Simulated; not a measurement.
Reactions of `CCOBCl`.

Computed with an electronic-structure code on PBE0-D4/def2-TZVP structures; ΔE is electronic, products minus reactants. CCSD(T)/CBS is the MP2 limit (def2-TZVPP, def2-QZVPP) plus CCSD(T) − MP2 in def2-TZVPP, frozen cores. This one scheme is used for every species. DFT in def2-TZVPP. B3LYP here is the variant with VWN-RPA as its local correlation; programs differ in this. For Ga, Se outer-core shells are correlated without core-valence functions, which leaves a few kJ/mol of doubt a bond. Scalar relativity is left out up to krypton. Each species was taken in one conformer, which may not be the lowest. Close contacts that the SMILES don't draw, and that count in the energies: Cl···Al 2.55 Å in `[CH3][Al]([CH3])[O]BCl`.

| reaction | B3LYP-D4 (eV) | MP2/CBS(def2) (eV) | HF/CBS(def2) (eV) | PBE0-D4 (eV) |
| --- | --- | --- | --- | --- |
| `CCOBCl` + `[GaH3]` → `Cl[BH][GaH2]` + `CCO` | 1.73 | 1.69 | 1.85 | 1.64 |
| `CCOBCl` + H₂O → `CCO` + `OBCl` | 0.04 | 0.09 | 0.00 | 0.02 |
| `CCOBCl` + `F[SiH](F)F` → `F[Si](F)(F)BCl` + `CCO` | 1.83 | 1.93 | 1.98 | 1.75 |
| `CCOBCl` + H₂ → `BCl` + `CCO` | 1.39 | 1.41 | 1.18 | 1.34 |
| `CCOBCl` + `[CH3][Al]([CH3])[OH]` → `[CH3][Al]([CH3])[O]BCl` + `CCO` | -0.12 | -0.17 | -0.04 | -0.20 |
| `CCOBCl` + `C=CF` → `C=C(F)BCl` + `CCO` | 1.28 | 1.28 | 1.37 | 1.22 |
| `CCOBCl` + `[SiH3][SeH]` → `[SiH3][Se]BCl` + `CCO` | 0.83 | 0.69 | 0.99 | 0.73 |
| `CCOBCl` + `C=CCS` → `C=CCSCC` + `OBCl` | -0.45 | -0.62 | -0.26 | -0.51 |
| `CCOBCl` + `N[SiH2]C=O` → `CN[SiH2]C=O` + `COBCl` | 0.50 | 0.59 | 0.51 | 0.54 |
| `CCOBCl` + `C=C(F)S` → `C=C(F)SC` + `COBCl` | 0.08 | 0.07 | 0.13 | 0.08 |

Q: Give the CCSD(T)/CBS values in the same order. (Estimate.)

A: Computed: 1.64, 0.08, 1.84, 1.35, -0.17, 1.27, 0.75, -0.52, 0.56, 0.09 eV.

Largest T1 diagnostic: 0.014, for `N[SiH2]C=O`.

Wall times of runs on species here (2 to 16 atoms): PBE0-D4/def2-TZVPP single point (23 runs), 0.05 to 6.5 s each on 2 to 4 threads, plus one NVIDIA H100 GPU for 2 of the runs; PBE0-D4/def2-TZVP vibrational analysis (20 runs), 0.15 s to 4.7 min each on 2 to 4 threads, plus one NVIDIA H100 GPU for one of the runs. They ran on various AMD EPYC, Arm Neoverse and Intel Xeon processors (where recorded). Some hosts and some GPUs were shared, and the program was a development build.
